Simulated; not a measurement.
U3+, configuration [Xe] 4f14 5d10 5f3 6s1.75 6p6 6f0.25 (fractional occupations, a model configuration).

Calculated with a radial shooting solver on a logarithmic mesh with Libxc functionals: Dirac Kohn-Sham, LDA (Slater exchange, Perdew-Wang correlation), spin-unpolarised, spherical densities, finite nucleus; open shells fill j = l - 1/2 first; Fermi nuclear charge, rms radius 5.8571 fm.

Energy parts (eV):
| part | energy |
|---|---|
| total | -763250.40 |
| kinetic | 932936.18 |
| electron-nucleus | -1966304.25 |
| Hartree | 282730.63 |
| exchange-correlation | -12612.96 |

Orbitals (lengths in bohr, moments of r in powers of bohr):
orbital  occ.  eigenvalue (eV)   <1/r>      <r^2>  small-component weight
1s1/2       2        -115585.4   122.3  0.0002625                1.27e-01
2s1/2       2        -21610.74   30.94   0.003865                3.00e-02
2p1/2       2        -20868.47   30.94   0.002659                3.02e-02
2p3/2       4        -17045.74   22.78   0.003823                2.55e-02
3s1/2       2        -5473.230   11.26    0.02500                1.03e-02
3p1/2       2        -5129.568   11.18    0.02243                1.03e-02
3p3/2       4        -4248.997   9.026    0.02855                8.89e-03
3d3/2       4        -3693.715   8.932    0.02142                8.78e-03
3d5/2       6        -3514.833   8.497    0.02305                8.44e-03
4s1/2       2        -1411.652   4.830     0.1160                3.73e-03
4p1/2       2        -1255.816   4.725     0.1156                3.64e-03
4p3/2       4        -1025.993   3.980     0.1433                3.11e-03
4d3/2       4        -774.7506   3.802     0.1427                2.90e-03
4d5/2       6        -732.4522   3.648     0.1515                2.77e-03
4f5/2       6        -401.9652   3.382     0.1453                2.43e-03
4f7/2       8        -390.9451   3.325     0.1497                2.38e-03
5s1/2       2        -332.8519   2.146     0.4988                1.20e-03
5p1/2       2        -272.0544   2.036     0.5418                1.11e-03
5p3/2       4        -217.3685   1.759     0.6729                9.27e-04
5d3/2       4        -127.8523   1.535     0.8563                7.34e-04
5d5/2       6        -119.7517   1.477     0.9131                6.94e-04
5f5/2       3         -27.9528  0.9546      2.315                3.12e-04
5f7/2       0         -27.0606  0.9322      2.427                2.99e-04
6s1/2    1.75         -72.0497  0.9102      2.391                2.97e-04
6p1/2       2         -54.2043  0.8116      2.952                2.41e-04
6p3/2       4         -44.8359  0.7026      3.769                1.90e-04
6f5/2    0.25          -9.9288  0.2513      28.44                3.05e-05
6f7/2       0          -9.8624  0.2498      28.96                3.05e-05

The highest occupied level is 6f5/2 at -9.929 eV. The configuration is held as typed, so some empty levels lie below it. The electron density at the nucleus is 6.108e+06 e/bohr^3. Summed over all electrons, <r^2> = 57.94 bohr^2, which gives a Langevin (diamagnetic) susceptibility term of -45.9 x 10^-6 cm^3/mol. The density falls to 0.001 e/bohr^3 at r = 3.69 bohr.

Run on one thread of a shared host, so times are rough (Arm Neoverse V2): 0.19 s of CPU time, 0.19 s wall, 15 iterations on 2259 mesh points.
